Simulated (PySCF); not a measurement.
Gas-phase reaction: 2 In(CH₃)₂NH₂ + C₄H₈ (1-butene) ⇌ 2 In(CH₃)₃ + CH₃CN + NH₃

Computed with PySCF and rigid-rotor harmonic-oscillator thermochemistry at 1 bar. S°(298 K) at PBE0/def2-TZVP differs from the NASA 1993 table for C₄H₈ (1-butene) (-15 J/mol/K); whether the harmonic model or the table's entry is off was not settled. † marks an energy on the PBE0/def2-TZVP geometry and frequencies; other levels use their own. MP2 and CCSD(T) freeze the core. All species are closed-shell singlets. B3LYP is the form with VWN-RPA correlation. In: scalar-relativistic def2 core potential, no spin-orbit coupling. Methyl groups turn as free rotors in In(CH₃)₂NH₂, In(CH₃)₃. In(CH₃)₂NH₂: computed as isolated molecules; such fragments, hydroxides, amides, oligomers or adducts are transient or little studied in the gas. MP2 isn't extrapolated to the basis-set limit; its ΔH°(298 K) is 48.9 kJ in def2-SVP and 51.9 kJ in def2-TZVPP. CCSD(T) isn't extrapolated to the basis-set limit. The harmonic model lacks anharmonicity and excited electronic states, which grow with temperature; levels with a mode under 35 cm⁻¹ are left out. Internal rotation in C₄H₈ (1-butene) is treated as a harmonic vibration of one conformer, which makes the entropy rough. Soft modes under 120 cm⁻¹ make the harmonic entropy rough for In(CH₃)₂NH₂, In(CH₃)₃.

```csv
level,"ΔE electronic, kJ","ΔH°(298 K), kJ","ΔS°(298 K), J/K","ΔG°(800 K), kJ"
B3LYP/def2-TZVP†,67,49,128,-51
BLYP/def2-TZVP†,53,35,128,-64
CCSD(T)/def2-SVP†,72,54,128,-46
HF/def2-TZVP†,53,35,128,-65
MP2/def2-SVP†,67,49,128,-51
PBE/def2-SVP,92,74,118,-17
PBE/def2-TZVP†,79,61,128,-38
PBE0/def2-SVP†,94,76,128,-23
ωB97M-V/def2-TZVP†,81,63,128,-36
```
ΔH° is lowest at HF/def2-TZVP† and highest at PBE0/def2-SVP†. No reference value is set beside these.
